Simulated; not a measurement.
C24H66O20Sn12⁺ (started as a model of: [(RSn)12O14(OH)6]2+, R = Et). Total charge 1; doublet. Geometry r2SCAN-D4/def2-SVP, that of the charge +2 singlet; atoms count from 1.

Cartesian coordinates in Å:
```
Sn 2.653 -2.210 0.389
Sn 1.407 -1.646 -2.714
Sn -0.399 -3.424 -0.463
Sn 0.228 1.469 -2.882
Sn -2.769 -1.471 0.833
Sn 2.276 0.530 2.253
Sn -0.229 -1.469 2.882
Sn 2.769 1.472 -0.833
Sn -2.277 -0.530 -2.253
Sn -2.654 2.210 -0.389
Sn -1.408 1.647 2.714
Sn 0.398 3.424 0.462
O 0.892 -1.778 -0.679
O 1.709 -1.504 2.163
O 3.123 -0.128 0.416
O 1.983 0.384 -2.407
O -0.388 -0.555 -3.078
O -1.071 -2.613 1.391
O -2.035 -2.174 -1.022
O 1.071 2.613 -1.391
O -1.710 1.505 -2.163
O -1.983 -0.383 2.407
O -3.124 0.128 -0.416
O 0.387 0.556 3.078
O 2.035 2.175 1.022
O -0.893 1.779 0.678
O 3.180 -2.349 -1.699
O 1.465 -4.004 0.448
O 0.293 -3.479 -2.500
O -3.180 2.350 1.699
O -1.465 4.004 -0.451
O -0.295 3.480 2.499
C 4.474 -3.015 1.209
C 4.944 -4.299 0.539
C 2.109 -1.941 -4.728
C 2.666 -3.334 -4.989
C -1.358 -5.349 -0.415
C -1.643 -5.854 0.995
C 0.270 2.368 -4.828
C -0.939 1.948 -5.657
C -4.531 -2.487 1.514
C -4.403 -2.903 2.975
C 3.867 0.927 3.633
C 5.034 1.626 2.943
C -0.270 -2.367 4.828
C 0.938 -1.946 5.657
C 4.531 2.487 -1.514
C 4.405 2.900 -2.976
C -3.868 -0.927 -3.633
C -5.034 -1.625 -2.943
C -4.475 3.015 -1.208
C -4.943 4.300 -0.541
C -2.109 1.941 4.727
C -2.671 3.333 4.987
C 1.357 5.350 0.416
C 1.653 5.850 -0.993
H 4.078 -2.330 -2.057
H 1.697 -4.859 0.834
H -0.027 -4.056 -3.206
H -4.078 2.330 2.057
H -1.701 4.863 -0.825
H 0.028 4.055 3.207
H 5.214 -2.204 1.119
H 4.270 -3.156 2.283
H 5.884 -4.653 0.991
H 4.210 -5.114 0.639
H 5.129 -4.163 -0.538
H 1.250 -1.705 -5.377
H 2.865 -1.154 -4.885
H 3.037 -3.417 -6.023
H 3.505 -3.578 -4.318
H 1.906 -4.118 -4.852
H -2.280 -5.236 -1.009
H -0.690 -6.029 -0.970
H -2.118 -6.848 0.964
H -0.722 -5.951 1.594
H -2.316 -5.178 1.546
H 0.315 3.457 -4.665
H 1.225 2.061 -5.284
H -0.898 2.414 -6.655
H -0.975 0.857 -5.804
H -1.884 2.258 -5.186
H -5.375 -1.800 1.342
H -4.664 -3.347 0.838
H -5.314 -3.429 3.303
H -3.555 -3.587 3.134
H -4.263 -2.035 3.638
H 3.432 1.531 4.445
H 4.151 -0.048 4.061
H 5.843 1.821 3.665
H 5.456 1.013 2.131
H 4.734 2.595 2.515
H -1.226 -2.061 5.284
H -0.315 -3.456 4.665
H 0.897 -2.412 6.655
H 1.884 -2.256 5.187
H 0.974 -0.855 5.804
H 4.662 3.349 -0.840
H 5.375 1.801 -1.339
H 5.315 3.426 -3.304
H 4.266 2.031 -3.637
H 3.556 3.584 -3.137
H -4.151 0.048 -4.062
H -3.432 -1.531 -4.445
H -5.844 -1.820 -3.665
H -4.735 -2.594 -2.515
H -5.456 -1.012 -2.132
H -4.272 3.153 -2.283
H -5.216 2.204 -1.115
H -5.885 4.653 -0.991
H -5.125 4.168 0.537
H -4.210 5.116 -0.646
H -2.862 1.152 4.887
H -1.248 1.710 5.377
H -3.039 3.417 6.023
H -1.914 4.120 4.847
H -3.512 3.572 4.318
H 0.684 6.030 0.964
H 2.275 5.239 1.018
H 2.126 6.845 -0.961
H 2.331 5.174 -1.536
H 0.737 5.944 -1.599
```

In the def2 sets Sn takes a core potential; there is no spin–orbit coupling. Single mean-field runs in def2-SVP are fitted with def2-universal-jkfit.

(1) Estimate the Mulliken populations of the heavy atoms from the PBE0/def2-SVP orbitals of the program.

(2) Where does the spin sit?

(3) And the Mayer bond orders between bonded heavy atoms (over 0.3, the first 40 of 78)?

Answers

(1) 
```tsv
atom	charge (e)	spin (α − β)
Sn1	1.27	0.03
Sn2	1.27	0.03
Sn3	1.27	0.03
Sn4	1.16	0.07
Sn5	1.15	0.07
Sn6	1.16	0.07
Sn7	1.16	0.07
Sn8	1.15	0.07
Sn9	1.16	0.07
Sn10	1.27	0.03
Sn11	1.27	0.03
Sn12	1.27	0.03
O13	-0.78	0.00
O14	-0.76	0.00
O15	-0.76	0.00
O16	-0.76	0.00
O17	-0.76	0.00
O18	-0.76	0.00
O19	-0.76	0.00
O20	-0.76	0.00
O21	-0.76	0.00
O22	-0.76	0.00
O23	-0.76	0.00
O24	-0.76	0.00
O25	-0.76	0.00
O26	-0.78	0.00
O27	-0.55	0.00
O28	-0.55	0.00
O29	-0.55	0.00
O30	-0.55	0.00
O31	-0.55	0.00
O32	-0.55	0.00
C33	-0.33	0.02
C34	-0.07	0.00
C35	-0.33	0.02
C36	-0.07	0.00
C37	-0.33	0.02
C38	-0.08	0.00
C39	-0.32	0.04
C40	-0.10	0.00
C41	-0.32	0.04
C42	-0.10	0.00
C43	-0.32	0.04
C44	-0.10	0.00
C45	-0.32	0.04
C46	-0.10	0.00
C47	-0.32	0.04
C48	-0.10	0.00
C49	-0.32	0.04
C50	-0.10	0.00
C51	-0.33	0.02
C52	-0.07	0.00
C53	-0.33	0.02
C54	-0.07	0.00
C55	-0.33	0.02
C56	-0.08	0.00
```
Mulliken values and Mayer orders depend strongly on the basis.

(2) Summed by element: Sn 0.57, O -0.02, C 0.36, H 0.09, of 1 unpaired in all. Largest on single atoms: Sn7 0.07, Sn4 0.07, Sn5 0.07.

(3) Sn1–O13 0.52 (2.10 Å); Sn1–O14 0.52 (2.13 Å); Sn1–O15 0.53 (2.13 Å); Sn1–O27 0.49 (2.16 Å); Sn1–O28 0.50 (2.15 Å); Sn1–C33 0.88 (2.15 Å); Sn2–O13 0.53 (2.10 Å); Sn2–O16 0.53 (2.13 Å); Sn2–O17 0.53 (2.13 Å); Sn2–O27 0.49 (2.16 Å); Sn2–O29 0.50 (2.16 Å); Sn2–C35 0.88 (2.15 Å); Sn3–O13 0.52 (2.10 Å); Sn3–O18 0.51 (2.13 Å); Sn3–O19 0.53 (2.13 Å); Sn3–O28 0.50 (2.15 Å); Sn3–O29 0.50 (2.15 Å); Sn3–C37 0.88 (2.15 Å); Sn4–O16 0.58 (2.12 Å); Sn4–O17 0.56 (2.13 Å); Sn4–O20 0.64 (2.06 Å); Sn4–O21 0.63 (2.07 Å); Sn4–C39 0.90 (2.14 Å); Sn5–O18 0.56 (2.12 Å); Sn5–O19 0.57 (2.11 Å); Sn5–O22 0.63 (2.07 Å); Sn5–O23 0.65 (2.06 Å); Sn5–C41 0.90 (2.14 Å); Sn6–O14 0.58 (2.11 Å); Sn6–O15 0.56 (2.13 Å); Sn6–O24 0.64 (2.06 Å); Sn6–O25 0.63 (2.07 Å); Sn6–C43 0.90 (2.14 Å); Sn7–O14 0.63 (2.07 Å); Sn7–O18 0.64 (2.06 Å); Sn7–O22 0.58 (2.12 Å); Sn7–O24 0.56 (2.13 Å); Sn7–C45 0.90 (2.14 Å); Sn8–O15 0.65 (2.06 Å); Sn8–O16 0.63 (2.07 Å).
